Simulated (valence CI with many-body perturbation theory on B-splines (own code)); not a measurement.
## The 49-electron sequence from In to Mc66+

Calculated by valence CI with perturbative core correlation (CI+MBPT): three valence electrons over a frozen Dirac-Fock core [Kr] 4d10, radial functions for each j: 11 s, 11 p, 9 d, 7 f, 5 g, 2 h, 1 i, with the one-electron correlation potential Σ1, the two-electron term Σ2, the three-electron term Σ3, Breit, model QED; selected CI, second order for the rest (own B-spline code, finite nucleus). Basis and details of the method differ along the sequence, and some ions are missing.

Excitation energies in eV above the lowest level of each ion. Labels name the leading LS component, so a column can jump where levels mix; a blank means that no level of the computed list carries the label, and where several do, the lowest of them is shown. The ionisation energies from NIST are mostly theoretical or semi-empirical. By estimate, terms of the open shell hold to 2 to 4 % up to charges of about 25 and to about 1 % beyond; near the neutral end and where shells cross, configurations can be misplaced by 0.1 to 0.6 eV.

| Ion | Lowest level | IE (eV) | IE, NIST (eV) | 4f3 4I°_11/2 | 4f3 4G°_5/2 | 4f3 4F°_5/2 | 4f3 4S°_3/2 | 4f3 2K°_13/2 | 4f3 2G°_7/2 | 4f3 4G°_7/2 |
| --- | --- | --- | --- | --- | --- | --- | --- | --- | --- | --- |
| In | 5s2 5p 2P°_1/2 | 5.7896 | 5.78636 |  |  |  |  |  |  |  |
| I4+ | 5s2 5p 2P°_1/2 | 51.463 | 51.52 ± 0.04 |  |  |  |  |  |  |  |
| La8+ | 5s2 5p 2P°_1/2 | 120.58 | 119 ± 2.2 |  |  |  |  |  |  |  |
| Pm12+ | 4f 5s2 2F°_5/2 | 224.96 | 229 ± 11 | 23.09 |  |  |  |  |  |  |
| Tb16+ | 4f3 4I°_9/2 | 354.78 | 358 ± 17 | 0.7311 | 4.350 | 3.307 | 3.608 | 4.845 | 4.447 | 5.064 |
| Tm20+ | 4f3 4I°_9/2 | 527.3 | 530 ± 30 | 1.339 | 5.437 | 4.407 | 4.833 | 6.414 | 6.908 | 5.915 |
| Ta24+ | 4f3 4I°_9/2 | 728.61 | 750 ± 40 | 2.233 | 6.652 | 5.690 | 6.302 | 8.361 | 9.309 | 7.679 |
| Ir28+ | 4f3 4I°_9/2 | 958.22 | 980 ± 50 | 3.487 | 8.183 | 7.049 | 8.111 | 10.86 | 8.228 | 9.824 |
| Tl32+ | 4f3 4I°_9/2 | 1215.9 | 1230 ± 60 | 5.177 | 8.314 | 10.25 | 10.35 | 14.13 | 10.49 | 12.42 |
| Rn37+ | 4f3 4I°_9/2 | 1577.2 | 1590 ± 70 | 8.022 | 9.784 | 13.69 | 13.87 | 19.65 | 14.03 | 16.42 |
| Th41+ | 4f3 4I°_9/2 | 1897.5 | 1910 ± 100 | 10.98 | 10.92 | 17.16 | 17.38 |  | 17.54 | 20.32 |
| Cf49+ | 4f3 4I°_9/2 | 2621.6 | 2580 ± 120 | 19.11 | 13.13 | 26.34 | 26.63 | 26.05 | 26.76 | 30.33 |
| No53+ | 4f3 4I°_9/2 | 3025.3 | 2950 ± 150 | 24.46 | 14.23 | 32.23 | 32.55 | 32.02 | 32.66 | 36.63 |
| Sg57+ | 4f3 4I°_9/2 | 3456.8 |  | 30.79 | 15.33 | 39.12 | 39.48 | 38.95 | 39.55 | 43.93 |
| Ds61+ | 4f3 4I°_9/2 | 3916.2 |  | 38.22 |  | 47.12 | 47.51 | 46.93 | 47.54 | 52.33 |
| Mc66+ | 4f3 4I°_9/2 | 4529.8 |  | 49.22 |  | 58.84 | 111.6 | 58.58 | 59.24 | 64.54 |

**Question.** Does the computed ground configuration or its J change in this range?

**Answer.** Yes, from 5s2 5p 2P°_1/2 in La8+ to 4f 5s2 2F°_5/2 in Pm12+; from 4f 5s2 2F°_5/2 in Pm12+ to 4f3 4I°_9/2 in Tb16+.

Shares of the ionisation energy in eV, for some of the ions:

```
  Ion     Σ1      Σ2         Σ3     Breit      QED
   In  0.478  -0.251  -0.000640  -0.00610  0.00336
 La8+   1.67  -0.527    -0.0181   -0.0966  0.00969
Tb16+   3.13    4.65     0.0180    0.0565   0.0235
Ta24+   3.56    5.88     0.0280   -0.0203   0.0509
Tl32+   3.79    6.62     0.0371    -0.206   0.0906
Th41+   3.95    7.19     0.0448    -0.569    0.153
No53+   4.07    7.69     0.0506     -1.36    0.271
Ds61+   4.13    7.92     0.0524     -2.12    0.374
```

Time and hardware: 16 timed runs behind this needed 78 s to 3.8 min of wall time each (median 98 s), on one thread of various AMD EPYC, Arm Neoverse and Intel Xeon processors. The hosts were shared with other jobs, which can slow a run.
